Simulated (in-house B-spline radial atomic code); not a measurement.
Successive ionisation energies of moscovium; each step leads to the configuration of the next row (after the last: [Kr] 4d3/2(4)). Dirac energy differences include first-order Breit, QED and recoil terms. NIST's values go from ground level to ground level; the uncertainty of those that are theory runs from under 0.1 % in few-electron ions to several per cent in heavy many-electron ones. Computed with an all-electron radial atomic-structure program (B-spline basis): Dirac-Hartree-Fock, jj configuration that fills j = l - 1/2 first, finite nuclei.

For ions that NIST doesn't list, the configuration is carried over from the isoelectronic series.

A number in brackets counts the electrons of a j subshell.

```
  ion           configuration  ionisation energy (eV)  highest orbital  largest mean radius (bohr)
Mc69+               [Kr] 4d10                  5249.5            4d5/2                     0.23809
Mc70+  [Kr] 4d3/2(4) 4d5/2(5)                  5347.4            4d5/2                     0.23734
Mc71+  [Kr] 4d3/2(4) 4d5/2(4)                  5445.8            4d5/2                      0.2366
Mc72+  [Kr] 4d3/2(4) 4d5/2(3)                       ?                ?                           ?
Mc73+  [Kr] 4d3/2(4) 4d5/2(2)                       ?                ?                           ?
Mc74+  [Kr] 4d3/2(4) 4d5/2(1)                  5744.9            4d5/2                     0.23439
```

Problem. Fill in the row of Mc72+.

Solution. ionisation energy (eV): 5544.9; highest orbital: 4d5/2; largest mean radius (bohr): 0.23586.

Problem. Fill in the row of Mc73+.

Solution. ionisation energy (eV): 5644.6; highest orbital: 4d5/2; largest mean radius (bohr): 0.23512.

Cost: 7 timed runs behind this took 0.32 to 0.65 s of wall time each (median 0.54 s), on one thread (processor not recorded).
